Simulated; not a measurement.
Reactions of C2H8AlFSi (`[CH3][AlH][SiH2]CF`).

Computed with an electronic-structure code on PBE0-D4/def2-TZVP structures; ΔE is electronic, products minus reactants. CCSD(T)/CBS is the MP2 limit (def2-TZVPP, def2-QZVPP) plus CCSD(T) − MP2 in def2-TZVPP, frozen cores. This one scheme is used for every species. def2 core potentials past Kr. For I, In, Se outer-core shells are correlated without core-valence functions, which leaves a few kJ/mol of doubt a bond. Scalar relativity is left out up to krypton. One conformer a species, not always the lowest. Close contacts that the SMILES don't draw, and that count in the energies: F···Al 2.06 Å in `[CH3][AlH][SiH2]CF`.

**Question.** Order these by ΔE at CCSD(T)/CBS, lowest first. (An estimate is asked.)
A. `[CH3][AlH][SiH2]CF` + `NBO` → `[CH3][AlH][BH]O` + `N[SiH2]CF`
B. `[CH3][AlH][SiH2]CF` + `CCI` → `[CH3][AlH][CH3]` + `FC[SiH2]CI`
C. `[CH3][AlH][SiH2]CF` + `O[SiH3]` → `FC[SiH2]O[SiH3]` + `[CH3][AlH2]`
D. `[CH3][AlH][SiH2]CF` → `C[CH2][Al]([F])[SiH3]`
E. `[CH3][AlH][SiH2]CF` + `[CH3][In]([OH])[F]` → `[CH3][AlH][SiH2]C` + `[OH][In]([F])[CH2]F`
F. `[CH3][AlH][SiH2]CF` + H₂Se → `[CH3][AlH][SiH2][SeH]` + `CF`
G. `[CH3][AlH][SiH2]CF` + H₂S → `[CH3][AlH][SiH2]S` + `CF`
H. `[CH3][AlH][SiH2]CF` → `[CH3][AlH][CH2]F` + `[SiH2]`

**Answer.** D (-56.2 kcal/mol), C (-19.5 kcal/mol), F (-15.4 kcal/mol), G (-13.1 kcal/mol), B (-3.1 kcal/mol), E (+9.3 kcal/mol), A (+34.0 kcal/mol), H (+63.4 kcal/mol).

Largest T1 diagnostic: 0.016, for `[OH][In]([F])[CH2]F`.

Wall times of runs on species here (3 to 13 atoms): PBE0-D4/def2-TZVPP single point (21 runs), 0.25 to 5.5 s each on 2 to 4 threads; CCSD(T)/def2-TZVPP single point (21 runs), 0.3 s to 4.1 min each on 2 to 4 threads, plus one NVIDIA H100 GPU for one of the runs. They ran on various AMD EPYC, Arm Neoverse and Intel Xeon processors (where recorded). Some hosts and some GPUs were shared, and the program was a development build.
